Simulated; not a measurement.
Species: the cadmium ion Cd4+. Configuration: [Ar] 3d10 4s2 4p5 4d9 (not the ground configuration). Method: scalar-relativistic Kohn-Sham, PBEsol, spin-polarised, spherical densities, finite nucleus; open shells are filled with parallel spins first (spin-orbit coupling, left out, can overturn this in heavy ions); Fermi nuclear charge, rms radius 4.6087 fm; computed with a radial shooting solver on a logarithmic mesh with Libxc functionals.

Unscreened Slater integrals over Kohn-Sham orbitals (eV). They are taken over the spin-up orbitals.

F0(4d,4d): 21.587
F2(4d,4d): 10.932
F4(4d,4d): 7.2239
F0(4d,4p): 23.506
F2(4d,4p): 11.851
G1(4d,4p): 15.021
G3(4d,4p): 9.2576
F0(4d,4s): 24.210
G2(4d,4s): 11.263
F0(4p,4p): 26.051
F2(4p,4p): 13.693
F0(4p,4s): 27.026
G1(4p,4s): 18.384
F0(4s,4s): 28.136

Derived for the open shells (J is the average intra-shell exchange parameter used in DFT+U). 4p: J = F2/5 = 2.739 eV. 4d: Racah B = F2/49 - 5 F4/441 = 0.1412 eV, C = 35 F4/441 = 0.5733 eV, C/B = 4.06, F4/F2 = 0.661, J = (F2 + F4)/14 = 1.297 eV.

The calculation behind this needed 0.18 s of wall time on one thread (processor not recorded).
